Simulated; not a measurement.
Coulomb parameter of the 5f shell of the californium ion Cf+ in the model configuration [Rn] 5f9.5 7s1.5, as a second difference U = [E(n + 0.5) + E(n - 0.5) - 2 E(n)] / (0.5)^2 with all orbitals relaxed. "Bare": the charge of the atom changes with n. "Screened": the 7s shell takes up the change at fixed total charge, which measures U(5f,5f) + U(7s,7s) - 2 U(5f,7s). All-electron calculation, Dirac Kohn-Sham, LDA (Slater exchange, Perdew-Wang correlation), spin-unpolarised, spherical densities, finite nucleus; open shells are shared between the two j in proportion to 2j + 1; Fermi nuclear charge, rms radius 5.84 fm (estimated from 0.836 A^(1/3) + 0.57 fm). Program: a radial shooting solver on a logarithmic mesh with Libxc functionals.

case,configuration,E - E(n) (eV)
start,[Rn] 5f9.5 7s1.5,0.000
bare +0.5,[Rn] 5f10 7s1.5,-5.157
bare -0.5,[Rn] 5f9 7s1.5,8.354
screened +0.5,[Rn] 5f10 7s1,-1.041
screened -0.5,[Rn] 5f9 7s2,2.053

U(bare) = 12.788 eV, U(screened by 7s) = 4.045 eV.

Time and hardware: 5 timed runs behind this took 0.22 to 0.26 s of wall time each (median 0.23 s), on one thread of Intel Xeon Platinum 8488C. The hosts were shared, so the times are rough.
